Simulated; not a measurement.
Stepwise reaction of `C[O][Ga]([O]C)[O]C` with water, as a gas-phase model of exchange steps in deposition or etching. ΔE in kJ/mol.

Isolated molecules relaxed with PBE0-D4/def2-TZVP; ΔE leaves out vibrations. CCSD(T)/CBS is the MP2 limit (def2-TZVPP, def2-QZVPP) plus CCSD(T) − MP2 in def2-TZVPP, frozen cores. This one scheme is used for every species. Functionals use def2-TZVPP. B3LYP here is the variant with VWN-RPA as its local correlation; programs differ in this. For Ga outer-core shells are correlated without core-valence functions, which leaves a few kJ/mol of doubt a bond. Scalar relativity is left out up to krypton. Each species was taken in one conformer, which may not be the lowest.

```tsv
step	reaction	PBE-D4	B3LYP-D4	ωB97M-V	CCSD(T)/CBS
1	`C[O][Ga]([O]C)[O]C` + H₂O → `C[O][Ga]([OH])[O]C` + CH₃OH	-5.5	-3.8	-6.3	-2.7
2	`C[O][Ga]([OH])[O]C` + H₂O → `C[O][Ga]([OH])[OH]` + CH₃OH	-5.5	-4.0	-6.3	-2.6
```

(1) Give the row of step 3, `C[O][Ga]([OH])[OH]` + H₂O → `[OH][Ga]([OH])[OH]` + CH₃OH. (An estimate is asked.)

(2) By hand: ΔE of the 3 steps together at CCSD(T)/CBS.

## Answers

(1) Computed: 
```csv
step,reaction,PBE-D4,B3LYP-D4,ωB97M-V,CCSD(T)/CBS
3,`C[O][Ga]([OH])[OH]` + H₂O → `[OH][Ga]([OH])[OH]` + CH₃OH,-5.6,-4.2,-6.4,-2.6
```

(2) (-2.7) + (-2.6) + (-2.6) = -7.9 kJ/mol, or -2.6 kJ/mol a step.

In ΔE the steps differ by no more than 0.1 kJ/mol. PBE-D4 differs from CCSD(T)/CBS by -3.0 to -2.8 kJ/mol a step. Isolated molecules leave out the surface, adducts and barriers. Largest T1 diagnostic: 0.014.

Wall times of runs on species here (3 to 16 atoms): PBE-D4/def2-TZVPP single point (6 runs), 0.25 to 7.5 s each on 2 threads, plus one NVIDIA H100 GPU for 2 of the runs; PBE0-D4/def2-TZVP vibrational analysis (4 runs), 0.8 s to 2.2 min each on 2 threads, plus one NVIDIA H100 GPU for one of the runs. The processor was AMD EPYC 7R13 (where recorded). Some hosts and some GPUs were shared, and the program was a development build.
